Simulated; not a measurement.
All-electron atom: Tl0.75+ in [Hg] 6p(up 0.25, down 0) (fractional occupations, a model configuration). Calculated with a radial shooting solver on a logarithmic mesh with Libxc functionals: scalar-relativistic Kohn-Sham, PBEsol, spin-polarised, spherical densities, finite nucleus; Fermi nuclear charge, rms radius 5.4759 fm.

Unscreened Slater integrals over Kohn-Sham orbitals (hartree). They are taken over the spin-up orbitals.

\begin{tabular}{lr}
integral & value \\ \hline
F0(6p,6p) & 0.27025 \\
F2(6p,6p) & 0.14360 \\
F0(6p,6s) & 0.30827 \\
G1(6p,6s) & 0.18027 \\
F0(6p,5d) & 0.33931 \\
F2(6p,5d) & 0.098191 \\
G1(6p,5d) & 0.042412 \\
G3(6p,5d) & 0.033643 \\
F0(6p,5p) & 0.34833 \\
F2(6p,5p) & 0.068082 \\
G0(6p,5p) & 0.010798 \\
G2(6p,5p) & 0.014387 \\
F0(6s,6s) & 0.37491 \\
F0(6s,5d) & 0.44631 \\
G2(6s,5d) & 0.099541 \\
F0(6s,5p) & 0.46751 \\
G1(6s,5p) & 0.032979 \\
F0(5d,5d) & 0.65352 \\
F2(5d,5d) & 0.33702 \\
F4(5d,5d) & 0.22307 \\
F0(5d,5p) & 0.74489 \\
F2(5d,5p) & 0.36865 \\
G1(5d,5p) & 0.44493 \\
G3(5d,5p) & 0.27562 \\
F0(5p,5p) & 0.89269 \\
F2(5p,5p) & 0.48081 \\
\end{tabular}

Derived for the open shells (J is the average intra-shell exchange parameter used in DFT+U). 6p: J = F2/5 = 0.02872 hartree.

The calculation behind this took 0.37 s on one thread (processor not recorded).
